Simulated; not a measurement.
A set of 12 reactions (group exchange), with CCSD(T)/CBS values in kJ/mol:

```tsv
reaction	ΔE
`[ZnH][CH2]C1CO1` + `FC[SiH3]` → `FC[SiH2][ZnH]` + `CC1CO1`	-31.3
`ClC[TeH]` + GeH₄ → `[GeH3][TeH]` + `CCl`	-109.1
`CCC(N)F` + CH₄ → `CCC(C)N` + H–F	4.6
`N#C[SiH]1CS1` + `[OH][GaH2]` → `N#[C][GaH][OH]` + `C1[SiH2]S1`	-15.1
`BCC(F)Cl` + `C[SiH3]` → `C[SiH2]C(F)Cl` + `BC`	-7.1
`C[NH][GeH]([F])[F]` + `CCOCC` → `CC[O][GeH]([F])[F]` + `CCNC`	-26.5
`CCB1CC1` + `[AlH3]` → `[AlH2][B]1CC1` + `CC`	-6.4
`C[N](C)[GaH][Br]` + `O=COC(F)[SiH3]` → `FC([SiH3])[O][GaH][Br]` + `CN(C)C=O`	-51.1
`[Cl][GeH]1[CH2][O]1` + `[SiH3]Cl` → `Cl[SiH2][GeH]1[CH2][O]1` + HCl	45.1
`[OH][Cd][O][SiH3]` + `C=NC(=C)F` → `C=N/C(F)=C/[SiH3]` + `[OH][Cd][OH]`	101.4
`C[BH][AlH][F]` + `C[SiH3]` → `C[BH][AlH][SiH2]C` + H–F	188.8
`N=C([SeH])[SiH2]Cl` + `[SnH4]` → `Cl[SiH2][SnH3]` + `N=C[SeH]`	-21.4
```

Computed with an electronic-structure code on PBE0-D4/def2-TZVP structures; ΔE is electronic, products minus reactants. CBS: MP2 limit from def2 TZ/QZ plus the TZ coupled-cluster correction, frozen cores. This one scheme is used for every species. DFT in def2-TZVPP. Elements past krypton have def2 core potentials. For Br, Cd, Ga, Ge, Se, Sn, Te outer-core shells are correlated without core-valence functions, which leaves a few kJ/mol of doubt a bond. Scalar relativity is left out up to krypton. One conformer a species, not always the lowest. Close contacts that the SMILES don't draw, and that count in the energies: Ga···F 2.17 Å in `FC([SiH3])[O][GaH][Br]`.

Question: Give the mean, mean absolute and largest difference (level minus CCSD(T)/CBS, kJ/mol) for: PBE-D4, r2SCAN-D4, PBE0-D4, ωB97X-V, ωB97M-V, PBE, r2SCAN, PBE0, MP2/def2-TZVPP, SCS-MP2/def2-TZVPP, CCSD/def2-TZVPP, HF/def2-QZVPP, MP2/def2-QZVPP, SCS-MP2/def2-QZVPP. (Best estimate.)

Answer: Computed: 
| level | mean | mean absolute | largest |
| --- | --- | --- | --- |
| PBE-D4 | -4.4 | 8.8 | -21.4 |
| r2SCAN-D4 | -0.2 | 5.7 | 21.6 |
| PBE0-D4 | -3.8 | 6.6 | -17.5 |
| ωB97X-V | 2.1 | 4.4 | 18.2 |
| ωB97M-V | 2.6 | 5.0 | 15.5 |
| PBE | -3.9 | 8.9 | 21.5 |
| r2SCAN | 0.0 | 5.9 | 23.3 |
| PBE0 | -3.2 | 6.7 | 15.8 |
| MP2/def2-TZVPP | 2.3 | 4.8 | 9.8 |
| SCS-MP2/def2-TZVPP | 4.1 | 5.5 | 13.5 |
| CCSD/def2-TZVPP | 1.7 | 3.2 | 8.0 |
| HF/def2-QZVPP | 7.2 | 15.6 | 33.9 |
| MP2/def2-QZVPP | 1.7 | 4.1 | 9.4 |
| SCS-MP2/def2-QZVPP | 3.5 | 4.3 | 14.8 |

The largest T1 diagnostic in the set is 0.017, for `[OH][Cd][OH]` (customary mark 0.02).

CCSD(T)/CBS is a level of theory with its own doubt, and the functionals carry their triple-zeta basis error, so these figures describe this set and don't rank the functionals.

Wall-clock times of runs on species here (2 to 16 atoms): PBE-D4/def2-TZVPP single point (46 runs), 0.2 to 17 s each on 2 to 4 threads, plus one NVIDIA H100 GPU for 4 of the runs; CCSD(T)/def2-QZVPP single point (11 runs), 0.75 s to 4.8 min each on 2 threads, plus one NVIDIA H100 GPU for 3 of the runs; PBE0-D4/def2-TZVP relaxation (46 runs), 0.65 s to 2.1 min each on 2 to 4 threads, plus one NVIDIA H100 GPU for 4 of the runs; PBE0-D4/def2-TZVP vibrational analysis (35 runs), 1.2 s to 4 min each on 2 to 4 threads, plus one NVIDIA H100 GPU for 2 of the runs. They ran on various AMD EPYC, Arm Neoverse and Intel Xeon processors (where recorded). Some hosts and some GPUs were shared, and the program was a development build.
